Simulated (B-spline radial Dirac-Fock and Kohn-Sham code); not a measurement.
**Form factor and incoherent scattering function of Br**

System: atomic bromine in the configuration [Ar] 3d10 4s1 4p6 (not the ground configuration).

The computed values come from a radial B-spline solver: relativistic Hartree-Fock (Dirac-Fock) wave functions, averaged over the configuration. f₀ is the Fourier transform of the spherical electron density, S the Waller-Hartree incoherent function, and s = sin θ/λ.

```tsv
s (Å⁻¹)	f₀	S
0	35.000	0.000
0.05	34.264	1.033
0.1	32.370	3.236
0.15	29.979	5.334
0.2	27.633	7.034
0.25	25.570	8.530
0.3	23.808	9.928
0.35	22.273	11.224
0.4	20.884	12.412
0.45	19.581	13.505
0.5	18.334	14.525
0.6	15.979	16.409
0.7	13.846	18.128
0.8	12.001	19.687
0.9	10.475	21.088
1	9.256	22.336
1.1	8.308	23.441
1.2	7.578	24.413
1.4	6.574	26.018
1.6	5.915	27.272
1.8	5.399	28.281
2	4.932	29.121
2.5	3.835	30.714
3	2.908	31.788
3.5	2.235	32.502
4	1.793	32.988
5	1.337	33.606
6	1.122	34.009
```

f₀ starts at the number of electrons, 35, and has fallen to half at s ≈ 0.54 Å⁻¹. The sum of ⟨r²⟩ over the electrons is 41.57 bohr². It fixes the forward electron scattering factor, f_e(0) = (a₀/3)Σ⟨r²⟩ = 7.333 Å.
